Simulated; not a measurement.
Species: Fl. Configuration: [Rn] 5f14 6d10 7s2 7p2 (a chosen configuration; the ground configuration is not known).

All-electron calculation, scalar-relativistic Kohn-Sham, SCAN, spin-polarised, spherical densities, finite nucleus; open shells are filled with parallel spins first (spin-orbit coupling, left out, can overturn this in heavy ions); meta-GGA in the generalised Kohn-Sham scheme; Fermi nuclear charge, rms radius 6.1 fm (estimated from 0.836 A^(1/3) + 0.57 fm). Program: a radial shooting solver on a logarithmic mesh with Libxc functionals.

Energy parts (Ry):
| part | energy |
|---|---|
| total | -98476.5446 |
| kinetic | 132490.2596 |
| electron-nucleus | -264364.2571 |
| Hartree | 34811.7450 |
| exchange-correlation | -1414.2921 |

Orbitals (lengths in bohr, moments of r in powers of bohr; <r^-3> diverges for s and p1/2):
| orbital | occ. | eigenvalue (Ry) | <r^-3> | <r^2> |
|---|---|---|---|---|
| 1s up | 1 | -14848.07 | - | 0.0001318 |
| 1s down | 1 | -14848.07 | - | 0.0001318 |
| 2s up | 1 | -3053.910 | - | 0.001909 |
| 2s down | 1 | -3053.910 | - | 0.001909 |
| 2p up | 3 | -2263.006 | 126900 | 0.002034 |
| 2p down | 3 | -2263.005 | 126900 | 0.002034 |
| 3s up | 1 | -823.6941 | - | 0.01248 |
| 3s down | 1 | -823.6932 | - | 0.01248 |
| 3p up | 3 | -612.8768 | 33690 | 0.01525 |
| 3p down | 3 | -612.8759 | 33690 | 0.01525 |
| 3d up | 5 | -489.4073 | 2865 | 0.01311 |
| 3d down | 5 | -489.4066 | 2865 | 0.01311 |
| 4s up | 1 | -238.2727 | - | 0.05573 |
| 4s down | 1 | -238.2720 | - | 0.05573 |
| 4p up | 3 | -170.0637 | 9866 | 0.07143 |
| 4p down | 3 | -170.0632 | 9866 | 0.07143 |
| 4d up | 5 | -122.9288 | 794.2 | 0.07727 |
| 4d down | 5 | -122.9281 | 794.2 | 0.07727 |
| 4f up | 7 | -79.93266 | 186.0 | 0.06962 |
| 4f down | 7 | -79.93181 | 186.0 | 0.06962 |
| 5s down | 1 | -63.05499 | - | 0.2143 |
| 5s up | 1 | -63.05415 | - | 0.2143 |
| 5p down | 3 | -40.36658 | 2837 | 0.2890 |
| 5p up | 3 | -40.36333 | 2838 | 0.2890 |
| 5d down | 5 | -23.03458 | 204.6 | 0.3685 |
| 5d up | 5 | -23.03179 | 204.7 | 0.3685 |
| 6s down | 1 | -11.88179 | - | 0.8767 |
| 6s up | 1 | -11.86737 | - | 0.8736 |
| 5f up | 7 | -7.27251 | 35.97 | 0.5230 |
| 5f down | 7 | -7.27113 | 35.97 | 0.5232 |
| 6p down | 3 | -5.72937 | 575.8 | 1.376 |
| 6p up | 3 | -5.69972 | 578.7 | 1.373 |
| 6d down | 5 | -1.28028 | 26.05 | 2.696 |
| 6d up | 5 | -1.27807 | 25.42 | 2.775 |
| 7s up | 1 | -1.15430 | - | 5.424 |
| 7s down | 1 | -1.11364 | - | 5.229 |
| 7p up | 2 | -0.27855 | 39.10 | 14.49 |

The highest occupied level is 7p up at -3.790 eV. The density falls to 0.001 e/bohr^3 at r = 4.85 bohr. The electron density at the nucleus is 4.885e+07 e/bohr^3 (large components only).

Cost: the calculation behind this took 0.33 s of wall time on one thread (processor not recorded).
